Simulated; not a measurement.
Program: an electronic-structure code.

Input file:

```yaml
crystal:
  periodic: [false, false, false]
  atoms:
    - { symbol: C, position_ang: [-1.40819, 0.726843, -0.047185] }
    - { symbol: B, position_ang: [-0.470657, -0.507526, -0.243591] }
    - { symbol: Si, position_ang: [1.490983, -0.392507, 0.237847] }
    - { symbol: Cl, position_ang: [2.650966, -1.979391, -0.49217] }
    - { symbol: H, position_ang: [-1.02234, 1.567248, 0.553222] }
    - { symbol: H, position_ang: [-1.568149, 1.116424, -1.079113] }
    - { symbol: H, position_ang: [-2.418043, 0.449475, 0.305558] }
    - { symbol: H, position_ang: [-0.930608, -1.523908, -0.707308] }
    - { symbol: H, position_ang: [1.637375, -0.386271, 1.737326] }
    - { symbol: H, position_ang: [2.121662, 0.878514, -0.261785] }
basis:
  gaussian: { orbitals: "6-31G*" }
hamiltonian:
  xc: pbe
  dispersion: d4
neb:
  order_check: false
  images: 0
  f_tol: 0.05
  max_iterations: 8
  initial_path: idpp
  climbing: true
  final_atoms:
    - { symbol: C, position_ang: [-1.40939308, 0.72434365, -0.08898412] }
    - { symbol: B, position_ang: [-0.42589597, -0.4498662, -0.39329721] }
    - { symbol: Si, position_ang: [1.45421189, -0.43649928, 0.35419624] }
    - { symbol: Cl, position_ang: [2.74207196, -1.82575724, -0.54470574] }
    - { symbol: H, position_ang: [-1.40675094, 1.32257888, -1.02983914] }
    - { symbol: H, position_ang: [-2.45731271, 0.39781469, 0.03341768] }
    - { symbol: H, position_ang: [-1.13618786, 1.41667338, 0.72438247] }
    - { symbol: H, position_ang: [-0.79286476, -1.35335713, -1.10623594] }
    - { symbol: H, position_ang: [1.40726021, -0.75908183, 1.82480704] }
    - { symbol: H, position_ang: [2.10786024, 0.91205206, 0.2290597] }
```

Run as:

```bash
$ dft run input.yaml --threads 1 --pin off --max-ram 2048MiB --backend cpu --events-out ev --progress --plain --runs-dir out
```

Q: What does the program answer?

A: The input was rejected before any iteration.

```
Error: invalid value for `neb.images`: must be ≥ 1; got 0
```

Run time: the PBE-D4/6-31G* path search behind this (10 atoms in its input) lasted 0.02 s of wall time on one thread of Intel Xeon 6975P-C (Granite Rapids). The host was shared with other jobs. The program was a development build.
